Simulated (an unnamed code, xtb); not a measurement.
# C4H7BOSi: which of two isomers lies lower

We compare I, `BC1=CC=C[Si@@H]1O`, a singlet, with II, `BC1=C(O)[SiH2]C=C1`, a singlet. Both are isolated molecules in the gas phase, relaxed with PBE0-D3(BJ)/def2-SVP; the shapes shown needn't be the lowest conformers.

I (Å):

```
atom    x (Å)    y (Å)    z (Å)
   C  -0.4128  -0.9707   0.4589
   C   0.3528  -1.6288  -0.4631
   C   0.6895  -0.9423  -1.7248
   C   0.2020   0.3099  -1.8687
   B  -0.8071  -1.6222   1.7881
   O  -0.4580   2.0594   0.5071
  Si  -0.8403   0.6774  -0.3386
   H  -1.5393  -1.0712   2.5797
   H  -0.3709  -2.7208   2.0641
   H   0.7160  -2.6511  -0.2931
   H   1.3014  -1.4534  -2.4764
   H   0.3938   0.9036  -2.7659
   H  -2.2804   0.8268  -0.6825
   H   0.4145   2.0867   0.9104
```

II (Å):

```xyz
14

C    -0.3753   -0.6878    0.5229
C    -0.3480    0.5022   -0.1892
C     0.5484   -1.6310   -1.5514
C     0.1303   -1.8262   -0.2798
B    -0.8763   -0.7404    1.9485
O    -0.7335    1.6758    0.2600
Si    0.3435    0.1712   -1.9430
H    -1.2667    0.2815    2.4927
H    -0.9137   -1.7593    2.5963
H    -1.0396    1.5549    1.1798
H    -0.6602    0.5205   -2.9918
H     1.5928    0.9522   -2.1852
H     0.9261   -2.4466   -2.1700
H     0.1499   -2.8149    0.1938
```

Quicker runs give these differences E(II) − E(I): GFN2-xTB +21.9 kcal/mol; HF/STO-3G −0.2 kcal/mol (at GFN2-xTB geometries); r2SCAN-D4/def2-SVP +19.7 kcal/mol (at GFN2-xTB geometries).

Q: Which of the two would you expect CCSD(T)/def2-SVP + ΔMP2/def2-TZVPP electronic energies to favour?

A: Structure I; the calculation gives E(II) − E(I) = +35.3 kcal/mol.

The same difference at several levels:

```tsv
level	geometry	E(II) − E(I) (kcal/mol)	departure from the last row (kcal/mol)	job, with rough time for the two
GFN2-xTB	GFN2-xTB	+21.9	−13.4	optimisation
HF/STO-3G	GFN2-xTB	−0.2	−35.5	single point, 0.58 s
r2SCAN-D4/def2-SVP	GFN2-xTB	+19.7	−15.6	single point, 4.2 s
PBE0-D3(BJ)/def2-SVP	PBE0-D3(BJ)/def2-SVP	+23.4	−11.9	optimisation, 87 s
HF/def2-SVP	PBE0-D3(BJ)/def2-SVP	+32.5	−2.8	part of the CCSD(T) run
MP2/def2-SVP	PBE0-D3(BJ)/def2-SVP	+29.8	−5.5	part of the CCSD(T) run
CCSD(T)/def2-SVP	PBE0-D3(BJ)/def2-SVP	+28.0	−7.3	single point
CCSD(T)/def2-SVP + ΔMP2/def2-TZVPP	PBE0-D3(BJ)/def2-SVP	+35.3		single point, 70 s
```

As drawn, II has 1 C–O, 1 Si–H in place of 1 O–Si, 1 C–H.

HF/STO-3G finds them nearly level. The largest departure from CCSD(T)/def2-SVP + ΔMP2/def2-TZVPP is that of HF/STO-3G, 35.5 kcal/mol. The last row adds to CCSD(T) the change of the MP2 difference between the two basis sets, here +7.3 kcal/mol, a large step that makes the value less sure.

With thermal terms from frequencies at re-optimised GFN2-xTB minima (ideal gas, soft modes damped towards free rotors, one conformer each, 298.15 K, 1 atm): the zero-point term adds −0.7 kcal/mol; ΔH is +34.1 and ΔG +35.3 kcal/mol.

The correlated steps freeze 11 core orbitals. Mirror images aren't counted in ΔG. Codes used: unnamed code, xtb 6.7.1; the last row on 2 threads of Intel(R) Xeon(R) Platinum 8488C (Sapphire Rapids) on a shared host.
